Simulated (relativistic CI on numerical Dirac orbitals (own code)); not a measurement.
## Cn LXIX: computed level list

These numbers are calculated, not measured: Dirac-Coulomb-Breit CI, separate exchange-only KLI orbitals for each configuration, a model potential for QED, unscaled Slater integrals (own radial code, finite nucleus).

Configuration list (outside the closed core [Ar] 3d10): 4s²4p⁶4d⁸, 4s²4p⁶4d⁷4f, 4s²4p⁵4d⁹, 4s²4p⁵4d⁸4f, 4s4p⁶4d⁹, 4s4p⁶4d⁸4f, 4s²4p⁶4d⁷5s, 4s²4p⁶4d⁶4f5s, 4s²4p⁶4d⁷5p, 4s²4p⁵4d⁸5s, 4s²4p⁶4d⁷5f, 4s²4p⁶4d⁶5s5p, 4p⁶4d⁹4f, 4s²4p⁶4d⁷6p, 4s4p⁶4d⁸5p, 4p⁶4d⁹5p, 4p⁶4d¹⁰, 4p⁵4d¹⁰4f, 4p⁶4d⁹5s, 4p⁵4d¹⁰5s, 4p⁵4d⁹4f5s. Double excitations out of closed p, d and f shells are left out; levels of such configurations are missing from the list, as are those of other unlisted configurations, and high levels can miss mixing partners.

The lowest level is 4s²4p⁶4d⁸ ³F4, with 82 % of that term; Hund's rules for 4s²4p⁶4d⁸ give ³F with J = 4, in agreement.

```csv
No.,Configuration,Term,J,E (10³ cm⁻¹),%,Next component (%),Landé g,jj configuration (%)
1,4s²4p⁶4d⁸,³F,4,0.0,82,17 ¹G,1.194,4d5/2^4 (100)
2,4s²4p⁶4d⁸,¹D,2,53.6,48,44 ³P,1.181,4d5/2^4 (100)
3,4s²4p⁶4d⁸,¹S,0,185.9,56,44 ³P,,4d5/2^4 (100)
4,4s²4p⁶4d⁸,³F,3,1215.0,100,,1.071,4d3/2^3 4d5/2^5 (100)
5,4s²4p⁶4d⁸,³P,2,1272.7,51,27 ³F,1.149,4d3/2^3 4d5/2^5 (100)
6,4s²4p⁶4d⁸,¹G,4,1299.3,82,17 ³F,1.031,4d3/2^3 4d5/2^5 (100)
7,4s²4p⁶4d⁸,³P,1,1299.6,100,,1.489,4d3/2^3 4d5/2^5 (100)
8,4s²4p⁶4d⁸,³F,2,2474.9,65,30 ¹D,0.797,4d3/2^2 4d5/2^6 (100)
9,4s²4p⁶4d⁸,³P,0,2621.3,56,44 ¹S,,4d3/2^2 4d5/2^6 (100)
10,4s²4p⁶4d⁷4f,³G°,4,3019.5,29,15 ⁵F°,1.112,4d5/2^3 4f5/2 (99)
11,4s²4p⁶4d⁷4f,³H°,5,3045.7,23,23 ⁵G°,1.132,4d5/2^3 4f5/2 (97)
12,4s²4p⁶4d⁷4f,³F°,3,3058.2,23,18 ⁵D°,1.225,4d5/2^3 4f5/2 (99)
13,4s²4p⁶4d⁷4f,³P°,2,3060.3,25,23 ⁵P°,1.504,4d5/2^3 4f5/2 (99)
14,4s²4p⁶4d⁷4f,³H°,6,3073.9,26,22 ³I°,1.097,4d5/2^3 4f5/2 (99)
15,4s²4p⁶4d⁷4f,³F°,2,3075.2,45,24 ³D°,0.906,4d5/2^3 4f5/2 (99)
16,4s²4p⁶4d⁷4f,³I°,7,3077.2,34,21 ³K°,1.072,4d5/2^3 4f5/2 (100)
17,4s²4p⁶4d⁷4f,³D°,1,3100.2,62,12 ⁵D°,0.708,4d5/2^3 4f5/2 (99)
18,4s²4p⁶4d⁷4f,³G°,4,3114.5,30,22 ¹G°,1.030,4d5/2^3 4f5/2 (98)
19,4s²4p⁶4d⁷4f,³G°,3,3136.0,32,28 ³F°,0.985,4d5/2^3 4f5/2 (98)
20,4s²4p⁶4d⁷4f,³P°,0,3165.8,64,28 ⁵D°,,4d5/2^3 4f5/2 (100)
21,4s²4p⁶4d⁷4f,³F°,3,3207.5,33,19 ³G°,1.035,4d5/2^3 4f5/2 (98)
22,4s²4p⁶4d⁷4f,³H°,5,3212.7,27,22 ¹H°,1.035,4d5/2^3 4f5/2 (98)
23,4s²4p⁶4d⁷4f,³P°,1,3230.3,32,31 ³D°,0.986,4d5/2^3 4f5/2 (97)
24,4s²4p⁶4d⁷4f,³G°,4,3241.7,28,23 ³H°,1.022,4d5/2^3 4f5/2 (98)
25,4s²4p⁶4d⁷4f,³D°,2,3242.7,30,25 ³F°,0.993,4d5/2^3 4f5/2 (98)
26,4s²4p⁶4d⁷4f,³H°,6,3422.1,47,29 ⁵G°,1.168,4d5/2^3 4f7/2 (99)
27,4s²4p⁶4d⁷4f,⁵I°,8,3433.2,51,41 ³K°,1.168,4d5/2^3 4f7/2 (100)
28,4s²4p⁶4d⁷4f,³D°,2,3458.9,33,24 ¹D°,1.162,4d5/2^3 4f7/2 (99)
29,4s²4p⁶4d⁷4f,³I°,7,3459.4,44,40 ⁵H°,1.168,4d5/2^3 4f7/2 (99)
30,4s²4p⁶4d⁷4f,³D°,3,3487.0,32,21 ³F°,1.189,4d5/2^3 4f7/2 (94)
31,4s²4p⁶4d⁷4f,³G°,5,3504.6,51,16 ³H°,1.158,4d5/2^3 4f7/2 (98)
32,4s²4p⁶4d⁷4f,³F°,4,3533.7,42,19 ¹G°,1.149,4d5/2^3 4f7/2 (98)
33,4s²4p⁶4d⁷4f,³H°,6,3579.2,53,24 ⁵G°,1.163,4d5/2^3 4f7/2 (99)
34,4s²4p⁶4d⁷4f,³F°,4,3597.0,43,17 ¹G°,1.159,4d5/2^3 4f7/2 (94)
35,4s²4p⁶4d⁷4f,³D°,2,3597.2,27,20 ¹D°,1.134,4d5/2^3 4f7/2 (85)
36,4s²4p⁶4d⁷4f,³P°,2,3634.6,27,24 ¹D°,1.148,4d5/2^3 4f7/2 (99)
37,4s²4p⁶4d⁷4f,³F°,4,3638.8,29,20 ⁵D°,1.173,4d5/2^3 4f7/2 (91)
38,4s²4p⁶4d⁷4f,³P°,1,3655.9,33,23 ³D°,1.283,4d5/2^3 4f7/2 (93)
39,4s²4p⁶4d⁷4f,³G°,5,3665.1,43,22 ⁵F°,1.156,4d5/2^3 4f7/2 (99)
40,4s²4p⁶4d⁷4f,³D°,3,3677.9,38,20 ³F°,1.157,4d5/2^3 4f7/2 (99)
41,4s²4p⁶4d⁷4f,³G°,5,3693.1,31,18 ³H°,1.132,4d5/2^3 4f7/2 (85)
42,4s²4p⁶4d⁷4f,³F°,3,3741.1,24,21 ³D°,1.087,4d5/2^3 4f7/2 (86)
43,4s²4p⁶4d⁷4f,³D°,1,3820.6,34,27 ³P°,0.994,4d5/2^3 4f7/2 (86)
44,4s²4p⁵4d⁹,³F°,4,3975.0,83,7 4s²4p⁶4d⁷4f ³F°,1.229,4p3/2^3 4d5/2^5 (83)
45,4s²4p⁵4d⁹,¹D°,2,4010.8,34,28 ³P°,1.172,4p3/2^3 4d5/2^5 (70)
46,4s²4p⁵4d⁹,³D°,3,4034.4,48,17 4s²4p⁶4d⁷4f ³D°,1.250,4p3/2^3 4d5/2^5 (64)
47,4s²4p⁵4d⁹,¹P°,1,4136.5,38,22 ³P°,1.072,4p3/2^3 4d5/2^5 (66)
48,4s²4p⁶4d⁷4f,⁵G°,3,4203.5,46,22 ³G°,0.965,4d3/2^3 4d5/2^4 4f5/2 (97)
49,4s²4p⁶4d⁷4f,⁵F°,2,4233.3,31,18 ⁵G°,1.006,4d3/2^3 4d5/2^4 4f5/2 (99)
50,4s²4p⁶4d⁷4f,⁵G°,4,4237.3,35,20 ⁵H°,1.029,4d3/2^3 4d5/2^4 4f5/2 (97)
51,4s²4p⁶4d⁷4f,⁵D°,1,4257.2,42,21 ³D°,0.974,4d3/2^3 4d5/2^4 4f5/2 (98)
52,4s²4p⁶4d⁷4f,⁵D°,0,4266.7,67,27 ³P°,,4d3/2^3 4d5/2^4 4f5/2 (99)
53,4s²4p⁶4d⁷4f,⁵I°,6,4276.3,27,25 ³H°,1.037,4d3/2^3 4d5/2^4 4f5/2 (100)
54,4s²4p⁶4d⁷4f,⁵H°,5,4279.5,31,18 ³I°,1.020,4d3/2^3 4d5/2^4 4f5/2 (99)
55,4s²4p⁶4d⁷4f,¹D°,2,4280.3,20,15 ³F°,1.238,4d3/2^3 4d5/2^4 4f5/2 (98)
56,4s²4p⁶4d⁷4f,³H°,4,4281.9,47,21 ³G°,0.966,4d3/2^3 4d5/2^4 4f5/2 (99)
57,4s²4p⁶4d⁷4f,³F°,2,4283.8,21,21 ³D°,1.170,4d3/2^3 4d5/2^4 4f5/2 (98)
58,4s²4p⁶4d⁷4f,³L°,7,4293.4,36,26 ³I°,1.011,4d3/2^3 4d5/2^4 4f5/2 (100)
59,4s²4p⁶4d⁷4f,³G°,3,4300.0,34,17 ⁵G°,0.893,4d3/2^3 4d5/2^4 4f5/2 (98)
60,4s²4p⁶4d⁷4f,³K°,6,4301.9,29,26 ³I°,1.013,4d3/2^3 4d5/2^4 4f5/2 (99)
61,4s²4p⁶4d⁷4f,³G°,3,4305.3,26,25 ³F°,1.124,4d3/2^3 4d5/2^4 4f5/2 (99)
62,4s²4p⁶4d⁷4f,³L°,8,4306.4,50,42 ¹L°,1.004,4d3/2^3 4d5/2^4 4f5/2 (100)
63,4s²4p⁶4d⁷4f,³I°,5,4309.5,40,29 ³H°,0.967,4d3/2^3 4d5/2^4 4f5/2 (98)
64,4s²4p⁶4d⁷4f,⁵D°,1,4312.0,39,15 ⁵P°,1.490,4d3/2^3 4d5/2^4 4f5/2 (97)
65,4s²4p⁶4d⁷4f,³D°,3,4331.1,22,22 ³G°,1.083,4d3/2^3 4d5/2^4 4f5/2 (98)
66,4s²4p⁶4d⁷4f,³H°,4,4343.7,30,24 ³F°,0.994,4d3/2^3 4d5/2^4 4f5/2 (98)
67,4s²4p⁶4d⁷4f,⁵G°,2,4347.1,43,34 ³F°,0.619,4d3/2^3 4d5/2^4 4f5/2 (99)
68,4s²4p⁶4d⁷4f,³G°,5,4350.6,38,21 ³H°,1.093,4d3/2^3 4d5/2^4 4f5/2 (98)
69,4s²4p⁶4d⁷4f,¹I°,6,4358.6,33,29 ³I°,1.006,4d3/2^3 4d5/2^4 4f5/2 (99)
70,4s²4p⁶4d⁷4f,³G°,4,4363.1,27,19 ⁵G°,1.005,4d3/2^3 4d5/2^4 4f5/2 (98)
```

Energies count from the lowest computed level; ° marks odd parity. Filled j subshells are mostly left out of the jj labels.

The mean weight of the leading LS term, summed over parents, in these 70 levels is 41 %, and that of the leading jj configuration (from the same eigenvectors) 96 %, so jj coupling describes them better and the LS labels are nominal.

At this charge energies of transitions that change n are usually good to better than 1 %, and those within a shell (Δn = 0) to a few per cent.

LS names give the leading component of a level, which can be under half, so a name can repeat, a term be missing and a line seem to break the LS rules.

The run behind this needed 3.3 s on one thread of Arm Neoverse V1. The host was shared with other jobs, which can slow a run.
